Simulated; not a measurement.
Reactions of CH6F2N2Si (`N[Si](N)(F)CF`).

Program: an electronic-structure code. Geometries: PBE0-D4/def2-TZVP. ΔE: electronic, gas phase. CBS: MP2 limit from def2 TZ/QZ plus the TZ coupled-cluster correction, frozen cores. This one scheme is used for every species. Functionals use def2-TZVPP. B3LYP here is the variant with VWN-RPA as its local correlation; programs differ in this. Open shells (•) are unrestricted, without spin–orbit coupling. One conformer a species, not always the lowest.

```json
{"reaction": "`N[Si](N)(F)CF` → `NCF` + `N[Si]F`", "CCSD(T)/CBS(def2) (eV)": "?"}
{"reaction": "`N[Si](N)(F)CF` + `N#CO` → `N#COCF` + `N[SiH](N)F`", "CCSD(T)/CBS(def2) (eV)": "0.43"}
{"reaction": "`N[Si](N)(F)CF` → `[CH2]F`• + `N[Si](N)F`•", "CCSD(T)/CBS(def2) (eV)": "4.08"}
{"reaction": "`N[Si](N)(F)CF` + `C=N` → `C=N[Si](N)(N)F` + fluoromethane", "CCSD(T)/CBS(def2) (eV)": "?"}
{"reaction": "`N[Si](N)(F)CF` + HCl → `N[Si](N)(F)Cl` + fluoromethane", "CCSD(T)/CBS(def2) (eV)": "-1.29"}
{"reaction": "`N[Si](N)(F)CF` + H₂ → `N[SiH](N)F` + fluoromethane", "CCSD(T)/CBS(def2) (eV)": "-0.34"}
{"reaction": "`N[Si](N)(F)CF` → `CN[Si](N)(F)F`", "CCSD(T)/CBS(def2) (eV)": "-1.99"}
{"reaction": "`N[Si](N)(F)CF` + H₂O → `N[Si](N)(O)F` + fluoromethane", "CCSD(T)/CBS(def2) (eV)": "-1.35"}
```

Question: Fill in the missing values. (Best estimate.)

Answer: Computed: `N[Si](N)(F)CF` → `NCF` + `N[Si]F`: +2.33 eV; `N[Si](N)(F)CF` + `C=N` → `C=N[Si](N)(N)F` + fluoromethane: -0.69 eV.

Largest T1 diagnostic: 0.015, for `[CH2]F`•.

Wall-clock times of runs on species here (2 to 12 atoms): PBE0-D4/def2-TZVPP single point (17 runs), 0.05 to 14 s each; PBE0-D4/def2-TZVP vibrational analysis (14 runs), 0.15 s to 5.9 min each. They ran on 2 to 4 threads of various AMD EPYC, Arm Neoverse and Intel Xeon processors (where recorded). Some hosts were shared with other jobs. The program was a development build.
